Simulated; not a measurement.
Consider the cleavage of the Si–Si bond: `C[SiH2][SiH2]Cl` + HI → `Cl[SiH2]I` + `C[SiH3]`.

Isolated molecules relaxed with PBE0-D4/def2-TZVP; ΔE leaves out vibrations. CCSD(T)/CBS adds triple-zeta CCSD(T) − MP2 to the extrapolated MP2 energy (def2 sets, frozen cores). This one scheme is used for every species. DFT in def2-TZVPP. B3LYP here is the variant with VWN-RPA as its local correlation; programs differ in this. HSE06 is defined as in plane-wave codes. def2 core potentials past Kr. For I outer-core shells are correlated without core-valence functions, which leaves a few kJ/mol of doubt a bond. One conformer a species, not always the lowest.

```tsv
level	ΔE (kJ/mol)	difference from CCSD(T)/CBS
LDA (SPW92)	-70.5	15.7
revPBE-D4	-71.5	14.7
BLYP-D4	-75.7	10.5
r2SCAN-D4	-81.0	5.2
B97M-V	-74.4	11.8
PBE0-D4	-76.4	9.8
r2SCANh-D4	-82.1	4.1
r2SCAN0-D4	-83.7	2.5
HSE06-D4	-76.8	9.4
BHLYP-D4	-86.0	0.2
CAM-B3LYP-D4	-79.7	6.5
ωB97X-V	-80.1	6.1
B2PLYP	-86.0	0.2
PBE	-74.0	12.2
revPBE	-75.1	11.1
BLYP	-79.2	7.0
r2SCAN	-82.2	4.0
PBE0	-78.5	7.7
B3LYP	-82.3	3.9
r2SCANh	-83.3	2.9
r2SCAN0	-85.0	1.2
HSE06	-78.8	7.4
BHLYP	-87.5	-1.3
CAM-B3LYP	-81.9	4.3
LC-ωPBE	-78.5	7.7
RPA@PBE/def2-TZVPP	-76.0	10.2
MP2/def2-SVP	-84.6	1.6
CCSD/def2-SVP	-75.7	10.5
CCSD(T)/def2-SVP	-74.6	11.6
HF/def2-TZVPP	-94.5	-8.3
MP2/def2-TZVPP	-92.8	-6.6
SCS-MP2/def2-TZVPP	-90.5	-4.3
CCSD/def2-TZVPP	-79.7	6.5
CCSD(T)/def2-TZVPP	-78.9	7.3
HF/def2-QZVPP	-95.3	-9.1
MP2/def2-QZVPP	-97.3	-11.1
SCS-MP2/def2-QZVPP	-94.6	-8.4
HF/CBS(def2)	-95.5	-9.3
MP2/CBS(def2)	-100.2	-14.0
CCSD/CBS(def2)	-87.1	-0.9
CCSD(T)/CBS	-86.2	0
```

Largest T1 diagnostic among the species: 0.010.

At CCSD(T), def2-SVP lies +11.6 kJ/mol from the extrapolated value and def2-TZVPP +7.3 kJ/mol. Leaving LDA and LC-ωPBE aside and taking each functional with its dispersion term where it has one, the values spread over 14.5 kJ/mol, from BHLYP-D4 to revPBE-D4. LDA lies +3.5 kJ/mol from PBE without D4. From BLYP to BHLYP (50 % exact exchange), in def2-TZVPP and without D4, ΔE moves by −8.3 kJ/mol.

CCSD(T)/CBS has its own doubt, a few kJ/mol and more with outer-core shells, so smaller differences from it don't rank the levels.

Wall-clock times of runs on species here (2 to 11 atoms): CCSD(T)/def2-SVP single point (4 runs), 0.35 to 11 s each on 2 to 4 threads; PBE0-D4/def2-TZVPP single point (4 runs), 0.35 to 8.5 s each on 2 to 4 threads; HSE06-D4/def2-TZVPP single point, 1.6 s on 2 threads; r2SCANh-D4/def2-TZVPP single point (4 runs), 0.65 to 12 s each on 2 to 4 threads; MP2/def2-QZVPP single point, 6 s on 2 threads; PBE0-D4/def2-TZVP vibrational analysis (4 runs), 3.6 s to 7.8 min each on 2 to 4 threads. The processor was Arm Neoverse V2 (where recorded). Some hosts were shared, so the times are rough. The program was a development build.
